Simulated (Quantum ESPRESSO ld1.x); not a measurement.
All-electron atom: Po XXXIV in [Kr] 4d10 4f5. Calculated with ld1.x of Quantum ESPRESSO 7.5: Dirac Kohn-Sham, BLYP, spin-unpolarised, spherical densities, point nucleus; open shells are shared between the two j in proportion to 2j + 1.

Radial electron density D(r) = 4 pi r^2 rho(r):

```
   r/bohr * D(r) (the largest magnitude, 159, reaches the edge; | marks zero)
0.0009733 |    *
 0.001097 |     *
 0.001237 |      *
 0.001395 |       *
 0.001573 |        *
 0.001773 |          *
 0.002016 |            *
 0.002273 |              *
 0.002562 |                *
 0.002889 |                  *
 0.003257 |                     *
 0.003673 |                        *
 0.004174 |                           *
 0.004706 |                              *
 0.005307 |                                 *
 0.005983 |                                    *
 0.006746 |                                      *
 0.007606 |                                        *
 0.008576 |                                         *
 0.009747 |                                          *
  0.01099 |                                          *
  0.01239 |                                         *
  0.01397 |                                        *
  0.01575 |                                       *
  0.01776 |                                      *
  0.02018 |                                     *
  0.02276 |                                     *
  0.02566 |                                       *
  0.02893 |                                          *
  0.03262 |                                              *
  0.03678 |                                                 *
   0.0418 |                                                     *
  0.04713 |                                                      *
  0.05314 |                                                     *
  0.05992 |                                                   *
  0.06755 |                                               *
  0.07617 |                                            *
  0.08657 |                                           *
  0.09761 |                                            *
   0.1101 |                                                *
   0.1241 |                                                  *
   0.1399 |                                                  *
   0.1577 |                                              *
   0.1778 |                                      *
   0.2021 |                              *
   0.2279 |                         *
    0.257 |                        *
   0.2897 |                          *
   0.3267 |                            *
   0.3683 |                           *
   0.4186 |                      *
    0.472 |               *
   0.5322 |         *
      0.6 |    *
   0.6765 | *
   0.7628 |*
   0.8669 *
   0.9774 *
    1.102 *
    1.243 *
```

D(r) has 4 maxima, at r = 0.0103, 0.0479, 0.131, 0.335 bohr, and minima at 0.0205, 0.0852, 0.249 bohr, inside which lie 2.04, 11.06, 29.84 electrons.

The run behind this took 1.3 s of wall time on one thread (processor not recorded).
